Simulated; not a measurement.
The numbers below are computed, except where a source is named.
Ac3+, configuration [Xe] 4f14 5d10 6s1 6p6 7s1 (not the ground configuration). Code: a radial shooting solver on a logarithmic mesh with Libxc functionals. Model: Dirac Kohn-Sham, relativistic LDA (MacDonald-Vosko exchange, VWN5 correlation), spin-unpolarised, spherical densities, finite nucleus; Fermi nuclear charge, rms radius 5.6697 fm.

Unscreened Slater integrals over Kohn-Sham orbitals (hartree). Large and small components are both included.

F0(7s1/2,7s1/2): 0.26666
F0(7s1/2,6p3/2): 0.31557
G1(7s1/2,6p3/2): 0.041144
F0(7s1/2,6p1/2): 0.32134
G1(7s1/2,6p1/2): 0.028568
F0(7s1/2,6s1/2): 0.32635
G0(7s1/2,6s1/2): 0.017774
F0(6p3/2,6p3/2): 0.46381
F2(6p3/2,6p3/2): 0.25503
F0(6p3/2,6p1/2): 0.48697
G2(6p3/2,6p1/2): 0.25560
F0(6p3/2,6s1/2): 0.50662
G1(6p3/2,6s1/2): 0.30683
F0(6p1/2,6p1/2): 0.51596
F0(6p1/2,6s1/2): 0.54114
G1(6p1/2,6s1/2): 0.37181
F0(6s1/2,6s1/2): 0.57183

The run behind this took 0.16 s (wall time) on one thread (processor not recorded).
